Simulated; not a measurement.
Es XXIX, 71 electrons, occupied as [Xe] 4f14 5d3 (the NIST ground configuration). Method: Dirac Kohn-Sham, PBE, spin-unpolarised, spherical densities, point nucleus; open shells are shared between the two j in proportion to 2j + 1; computed with a radial shooting solver on a logarithmic mesh with Libxc functionals.

Spin-orbit splittings of the eigenvalues, e(l+1/2) - e(l-1/2), with zeta = 2 splitting/(2l+1) and mean radii in bohr:

| shell | occ. | splitting (eV) | zeta (eV) | <r> j=l-1/2 | <r> j=l+1/2 |
|---|---|---|---|---|---|
| 2p | 6 | 5558 | 3706 | 0.04023 | 0.05148 |
| 3p | 6 | 1308 | 872.0 | 0.1227 | 0.1428 |
| 3d | 10 | 253.0 | 101.2 | 0.1226 | 0.1283 |
| 4p | 6 | 357.9 | 238.6 | 0.2793 | 0.3169 |
| 4d | 10 | 64.36 | 25.74 | 0.3100 | 0.3207 |
| 4f | 14 | 18.08 | 5.165 | 0.3017 | 0.3066 |
| 5p | 6 | 107.3 | 71.50 | 0.5635 | 0.6236 |
| 5d | 3 | 18.77 | 7.508 | 0.6501 | 0.6661 |

The calculation behind this took 0.18 s (wall time) on one thread (processor not recorded).
